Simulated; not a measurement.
Reactions of CH$_{10}$BNSi$_{2}$, SMILES `C[SiH]([SiH3])BN`.

Isolated molecules relaxed with PBE0-D4/def2-TZVP; ΔE leaves out vibrations. CBS: MP2 limit from def2 TZ/QZ plus the TZ coupled-cluster correction, frozen cores. This one scheme is used for every species, atoms too. Functionals use def2-TZVPP. B3LYP here is the variant with VWN-RPA as its local correlation; programs differ in this. Open shells (•) are unrestricted, without spin–orbit coupling. Spin–orbit coupling would lower the free atoms: a little for B, C, Si. def2 core potentials past Kr. Bonds to I, Sb are less sure, by a few kJ/mol each and by 10 to 20 or more in all where they break to atoms, as the def2 sets lack core-valence functions. One conformer a species, not always the lowest. Close contacts that the SMILES don't draw, and that count in the energies: H···Al 1.96 Å in `C[SiH]([SiH3])[S][AlH2]`.

```csv
reaction,CCSD(T)/CBS(def2) (eV)
`C[SiH]([SiH3])BN` + H₂ → `B[SiH](C)[SiH3]` + NH₃,1.31
`C[SiH]([SiH3])BN` + stibine → `C[SiH]([SiH3])[SbH2]` + `BN`,?
`C[SiH]([SiH3])BN` + `C=N` → `C=N[SiH](C)[SiH3]` + `BN`,?
`C[SiH]([SiH3])BN` + `C/C=C/N` → `CC(C)=CN` + `NB[SiH2][SiH3]`,0.26
`C[SiH]([SiH3])BN` + `[AlH2][SH]` → `C[SiH]([SiH3])[S][AlH2]` + `BN`,-0.91
`C[SiH]([SiH3])BN` + H₂ → `C[SiH2]BN` + SiH₄,-0.15
`C[SiH]([SiH3])BN` + `[NH2][AlH2]` → `C[SiH]([SiH3])[NH][AlH2]` + `BN`,-0.71
`C[SiH]([SiH3])BN` → `NB[SiH2][SiH3]` + `[CH2]` (triplet),4.87
`C[SiH]([SiH3])BN` + HI → `C[SiH]([SiH3])I` + `BN`,?
`C[SiH]([SiH3])BN` → B• + C• + 10 H• + N• + 2 Si•,53.03
```

(1) Fill in the missing values. (Best estimate.)

Largest T1 diagnostic: 0.014, for `NB[SiH2][SiH3]`.

## Answers

(1) The program gave: `C[SiH]([SiH3])BN` + stibine → `C[SiH]([SiH3])[SbH2]` + `BN`: -0.64 eV; `C[SiH]([SiH3])BN` + `C=N` → `C=N[SiH](C)[SiH3]` + `BN`: -0.51 eV; `C[SiH]([SiH3])BN` + HI → `C[SiH]([SiH3])I` + `BN`: -1.18 eV.

Wall-clock times of runs on species here (2 to 15 atoms): PBE0-D4/def2-TZVPP single point (21 runs), 0.05 to 8 s each on 2 to 4 threads, plus one NVIDIA H100 GPU for one of the runs; PBE0-D4/def2-TZVP relaxation (21 runs), 0.15 to 65 s each on 2 to 4 threads, plus one NVIDIA H100 GPU for one of the runs. They ran on various AMD EPYC, Arm Neoverse and Intel Xeon processors (where recorded). Some hosts and some GPUs were shared, and the program was a development build.
